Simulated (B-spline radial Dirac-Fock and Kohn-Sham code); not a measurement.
# X-ray scattering factor of Db⁸⁴⁺

System: Db⁸⁴⁺, configuration [Ar] 3d3 (predicted ground configuration).

Level of theory: Dirac-Fock densities; a B-spline atomic structure program. f₀ is the Fourier transform of the spherical electron density, S the Waller-Hartree incoherent function, and s = sin θ/λ. The electron scattering factor follows from the Mott-Bethe formula f_e = 0.023934 Å⁻¹·(Z − f₀)/s².

```
s (Å⁻¹)      f₀       S   f_e (Å)
      0  21.000   0.000         –
   0.04  20.998   0.002  1256.569
   0.05  20.996   0.004   804.216
   0.06  20.995   0.005   558.494
   0.08  20.991   0.009   314.167
    0.1  20.986   0.014   201.079
   0.12  20.980   0.021   139.649
   0.16  20.964   0.037    78.567
    0.2  20.944   0.057    50.295
   0.26  20.905   0.096    29.774
   0.33  20.848   0.155    18.495
   0.43  20.742   0.261    10.907
   0.55  20.581   0.423     6.679
    0.7  20.328   0.675     4.136
    0.9  19.906   1.090     2.514
   1.15  19.258   1.715     1.552
   1.47  18.266   2.644     0.961
   1.89  16.771   3.988     0.591
   2.41  14.784   5.686     0.372
   3.09  12.275   7.749     0.232
   3.96   9.633   9.953     0.146
   5.07   7.415  12.075     0.091
   6.49   5.920  13.967     0.056
```

f₀ starts at the number of electrons, 21, and has fallen to half at s ≈ 3.67 Å⁻¹. The sum of ⟨r²⟩ over the electrons is 0.1908 bohr². For an ion f_e diverges as s goes to zero, because of the net charge.

Values without a named source are computed, but for edge energies of neutral atoms, which are taken from tables.
